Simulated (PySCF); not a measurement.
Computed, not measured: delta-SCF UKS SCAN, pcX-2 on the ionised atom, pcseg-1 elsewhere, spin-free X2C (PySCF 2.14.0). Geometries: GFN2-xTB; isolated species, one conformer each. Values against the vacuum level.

Task: Rank by computed C 1s binding energy, lowest first.
A. C1 in `[CH3:1][Si@H:2]1[CH:3]=[CH:4][O:5]1`
B. C3 in `[CH3:1][C:2]1=[CH:3][O:4][SiH2:5]1`
C. C2 in `[O:1]=[C:2]1[CH2:3][CH2:4][SiH2:5]1`
D. C5 in `[OH:1][Si@@H:2]1[CH:3]=[CH:4][CH2:5]1`

Result: D (289.93 eV), A (290.52 eV), B (291.69 eV), C (292.72 eV).

From the lowest up, the atoms are bonded to: C, 2 H and Si (289.93); 3 H and Si (290.52); O, C (double bond) and H (291.69); O (double bond), C and Si (292.72).

Task: Rank by computed Si 1s binding energy, lowest first.
A. Silicon in `O[Si@@H]1C=CC1`
B. Silicon in `C1C(=O)[SiH2]C1`
C. Silicon in `C1=C(C)[SiH2]O1`

Result: B (1846.41 eV), A (1846.92 eV), C (1847.29 eV).

From the lowest up, the atoms are bonded to: 2 C and 2 H (1846.41); O, 2 C and H (1846.92); O, C and 2 H (1847.29).

1 of these hole states is spin-contaminated (⟨S²⟩ 0.86, against 0.75; counted from 0.85) and less certain.

Time and hardware: 4 timed runs behind this (inputs of 11 atoms) took 45 to 88 s of wall time each, on one thread of Arm Neoverse N1 or Arm Neoverse V1. The hosts were shared with other jobs, which can slow a run.
